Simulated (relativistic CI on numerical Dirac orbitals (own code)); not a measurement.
# One change at a time: Fm³⁶⁺

Base calculation: Dirac-Coulomb-Breit CI, orbitals from a KLI potential per configuration, model QED, unscaled Slater integrals.

Configurations in the expansion (outside the closed core [Kr] 4d10): 4f14 5s2 5p2, 4f14 5s 5p3, 4f14 5s2 5p 5d, 4f14 5p4, 4f14 5s2 5d2, 4f14 5s 5p2 5d, 4f14 5s2 5p 5f, 4f14 5s2 5p 5g, 4f14 5s 5p2 5f, 4f14 5p2 5d2, 4f14 5s2 5f2, 4f12 5s2 5p4, 4f13 5s2 5p3, 4f14 5p3 5d, 4f14 5s 5p 5d2, 4f14 5s 5p2 5g. Levels of other configurations are missing.

Variants: (1) P86 correlation estimate. Shifts of the energy above 4f14 5s2 5p2 3P_0, in eV, for the lowest level and the first level of each name with at least 55 % of one term (blank where a level changes its place among those of its configuration and J or its character, or is not in the variant):

```csv
Level,Base,Δ(1)
4f14 5s2 5p2 3P_0,0.000,0.000
4f14 5s2 5p2 3P_1,120.023,0.000
4f14 5s2 5p2 1D_2,123.146,+0.001
4f14 5s2 5p2 3P_2,245.672,+0.002
4f14 5s2 5p 5d 3F°_2,250.264,+0.233
4f14 5s2 5p2 1S_0,252.562,+0.003
4f14 5s 5p3 3D°_3,327.711,+0.165
4f14 5s 5p3 3P°_0,331.631,+0.165
4f14 5s 5p3 1D°_2,338.814,+0.167
4f14 5s2 5p 5d 3P°_0,383.262,+0.233
4f14 5s2 5p 5d 3P°_1,383.374,+0.233
4f14 5s2 5p 5d 3F°_4,396.447,+0.235
4f14 5s2 5p 5d 3D°_3,410.739,+0.234
4f14 5s2 5p 5d 1P°_1,413.021,+0.233
```

At this charge energies of transitions that change n are usually good to better than 1 %, and those within a shell (Δn = 0) to a few per cent.

Ionisation energy from the two ground configurations alone: base 1385.4 eV; P86 correlation estimate 1386.74 eV. The NIST ASD value (theoretical) is 1370 eV.

LS names give the leading component of a level, which can be under half, so a name can repeat, a term be missing and a line seem to break the LS rules.

Of two timed runs behind this, the shorter took 1.6 s of wall time and the longer 1.7 s, on one thread (processor not recorded).
